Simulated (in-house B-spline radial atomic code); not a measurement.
How numerical settings move a run on neutral curium, [Rn] 5f7 6d1 7s2. Computed with a B-spline radial code for spherical atoms: Dirac-Kohn-Sham PBE, spherical fractional occupations, Fermi nucleus of rms radius 5.81532 fm.

Command:
```bash
python run_scf.py task.json out
```
Settings of the sound reference run:
```
Z                96
electrons        96
configuration    [Rn] 5f7 6d1 7s2
hamiltonian      dirac
method           pbe,pbe
spin_polarised   False
nucleus          fermi
rms_radius       5.815319
mass_number      247
atomic_mass      247.0704
speed_of_light   137.036
knot_spacing     0.22
spline_order     8
gauss_points     12
box_radius       50
max_iterations   70
damping          0.5
damped_steps     3
diis_vectors     10
tolerance        1e-08
start            Thomas-Fermi
```

Cost of the run: 2.4 s on 1 thread of Intel(R) Xeon(R) 6975P-C, with other jobs on the host.

It converges in 12 iterations to -31339.345611 hartree, with 6d5/2 at -1.81427 eV. The other runs change the listed settings, some to values that make no sense; their results aren't properties of the atom or ion. Radii are in bohr (the nuclear one in fm), a minus after a letter asks for a j subshell, and «unchanged» means within 1e-8 hartree. The run stops when the residual is below 10 × tolerance × max(1, Z/10), or a noise floor if that is larger, and the energy moves by less than 1e-8 × √|E| hartree; so very loose and very tight tolerances often act alike.

```tsv
changed settings	outcome
spline_order = 4	converged in 12 iterations, energy +3.06e-02 hartree from the reference, 6d5/2 level -4.0e-04 eV
electrons = 97, configuration = [Rn] 5f7 6d1 7s2 8s-1, max_iterations = 50	stopped with error: j subshells need the Dirac Hamiltonian and l > 0
electrons = 97, configuration = [Rn] 5f7 6d1 7s3, max_iterations = 60	stopped with error: shell 7s holds at most 2 electrons
spline_order = 4, first_knot = 0.0312, max_iterations = 5, start = bare nucleus	not converged after 5 iterations, last residual 7.8e-01, last energy +2.40e+03 hartree from the reference
gauss_points = 3	converged in 12 iterations, energy +3.29e-02 hartree from the reference, 6d5/2 level +2.4e-05 eV
spline_order = 10	converged in 12 iterations, energy +7.73e-06 hartree from the reference
gauss_points = 6	converged in 12 iterations, energy +1.76e-07 hartree from the reference
gauss_points = 8, first_knot = 0.00312, max_iterations = 3, diis_vectors = 0	not converged after 3 iterations, last residual 1.3e-01, last energy +1.53e+00 hartree from the reference
gauss_points = 4	converged in 12 iterations, energy +9.56e-05 hartree from the reference
spline_order = 3	converged in 12 iterations, energy +1.36e+00 hartree from the reference, 6d5/2 level -1.2e-02 eV
spline_order = 7	converged in 12 iterations, energy +5.56e-06 hartree from the reference, 6d5/2 level -2.2e-06 eV
start = bare nucleus	converged in 15 iterations, energy unchanged, 6d5/2 level +3.3e-05 eV
spline_order = 6	converged in 12 iterations, energy +4.86e-05 hartree from the reference, 6d5/2 level -1.5e-06 eV
```

Problem. What happens with gauss_points = 16?

Solution. Converged in 12 iterations, energy unchanged.

Problem. What happens with max_iterations = 8, damping = 0.8, start = bare nucleus?

Solution. Not converged after 8 iterations, last residual 1.5e-01, last energy +1.22e+00 hartree from the reference.

Problem. What happens with max_iterations = 75, damped_steps = 0, diis_vectors = 4?

Solution. Converged in 12 iterations, energy unchanged, 6d5/2 level +8.8e-06 eV.

Problem. What happens with knot_spacing = 0.15, max_iterations = 75, start = bare nucleus?

Solution. Converged in 15 iterations, energy -8.47e-06 hartree from the reference, 6d5/2 level +3.2e-05 eV.
